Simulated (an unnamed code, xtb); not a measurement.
One start, two levels: C4H12Si, drawn as C[SiH2]C(C)C.

```xyz
17

C      0.3806     1.1129    -1.7842
C      0.1797     0.5285     1.6724
C      0.5550    -1.6222     0.4108
C     -0.4388    -0.5029     0.7268
Si    -1.0367     0.3222    -0.8576
H      0.8583     1.8851    -1.1475
H     -0.0062     1.5879    -2.7090
H      1.1279     0.3394    -2.0542
H      1.0845     0.9879     1.2200
H      0.4689     0.0418     2.6282
H     -0.5558     1.3288     1.9020
H      0.0893    -2.3692    -0.2671
H      1.4689    -1.2155    -0.0725
H      0.8500    -2.1431     1.3466
H     -1.3269    -0.9493     1.2238
H     -2.0274     1.3548    -0.5204
H     -1.6712    -0.6870    -1.7181
```
Charge 0, spin multiplicity 1.

With GFN2-xTB as run in xtb the first stationary point (minimum) lies 12.15 kJ/mol below the start; the intended bonds are there; point group Cs.

What does PBE0/def2-TZVP, restricted (unnamed code) give from the same start?

The same connectivity: the first stationary point (minimum) lies 7.82 kJ/mol below the start; the intended bonds are there; point group Cs.
Bond lengths (Å): C1–Si5 1.875, C1–H6 1.093, C1–H7 1.093, C1–H8 1.093, C2–C4 1.527, C2–H9 1.094, C2–H10 1.095, C2–H11 1.093, C3–C4 1.527, C3–H12 1.093, C3–H13 1.094, C3–H14 1.095, C4–Si5 1.889, C4–H15 1.098 (the first ones only); angles (°): Si5–C1–H6 111.3, Si5–C1–H7 110.3, Si5–C1–H8 111.3, H6–C1–H7 107.8, H6–C1–H8 108.2, H7–C1–H8 107.8, C4–C2–H9 111.3, C4–C2–H10 111.0, C4–C2–H11 112.0, H9–C2–H10 107.0, H9–C2–H11 107.6, H10–C2–H11 107.6, C4–C3–H12 112.0, C4–C3–H13 111.3 (the first ones only). PBE0: Another start of this set ends 101.0 kJ/mol lower at this level (C[Si](C)(C)C; Td). Bonds are judged by distance (1.2 times the sum of covalent radii, 1.32 for bridging hydrogen, 1.5 where pieces are held stiffly; atoms across a flat four-ring of two O, N, S or halogen bridges, and doubly bridged s-block atoms, are not joined).
